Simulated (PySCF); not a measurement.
# 29Si chemical shifts

Theory: PBE0/pcSseg-1 with gauge-including orbitals, geometry: PBE0-D3(BJ)/def2-SVP, in PySCF 2.14.0 with density-fitted response routines (one averaged value for each set of equivalent atoms, single conformer, gas phase, non-relativistic).

Shieldings were converted by a linear fit to measured shifts: 29Si: δ = 280.74 − 0.836σ (rms 8.9 ppm, 83 shifts, 23.9 ppm with the 6 outliers that the fit left out vs TMS, solution or neat liquid). Occasional misses reach two or three times the rms, and more in compound classes unlike the fitted ones.

**Question.** Give the 29Si shifts of `C[Si](C)(C)O[SiH3]`, `CCO[Si@H](C)[SiH3]`, `CC[Si@H](C)O[SiH3]`, `CC(C)[SiH2]O[SiH3]`.

**Answer.** 
```
                                    compound                         environment  δ (ppm)
[CH3:1][Si:2]([CH3:3])([CH3:4])[O:5][SiH3:6]       Si2: silicon bonded to 3 C, O      4.0
[CH3:1][Si:2]([CH3:3])([CH3:4])[O:5][SiH3:6]       Si6: silicon bonded to O, 3 H    -50.2
[CH3:1][CH2:2][O:3][Si@H:4]([CH3:5])[SiH3:6]  Si4: silicon bonded to C, O, Si, H     -9.2
[CH3:1][CH2:2][O:3][Si@H:4]([CH3:5])[SiH3:6]      Si6: silicon bonded to Si, 3 H   -103.8
[CH3:1][CH2:2][Si@H:3]([CH3:4])[O:5][SiH3:6]    Si3: silicon bonded to 2 C, O, H     -5.2
[CH3:1][CH2:2][Si@H:3]([CH3:4])[O:5][SiH3:6]       Si6: silicon bonded to O, 3 H    -45.7
 [CH3:1][CH:2]([CH3:3])[SiH2:4][O:5][SiH3:6]    Si4: silicon bonded to C, O, 2 H    -22.1
 [CH3:1][CH:2]([CH3:3])[SiH2:4][O:5][SiH3:6]       Si6: silicon bonded to O, 3 H    -48.5
```

Timing: 4 timed runs behind this (PBE0/pcSseg-1 NMR shielding; inputs of 18 atoms) needed 20 to 49 s of wall time each, on one thread of AMD EPYC (where recorded). Some hosts were shared with other jobs.
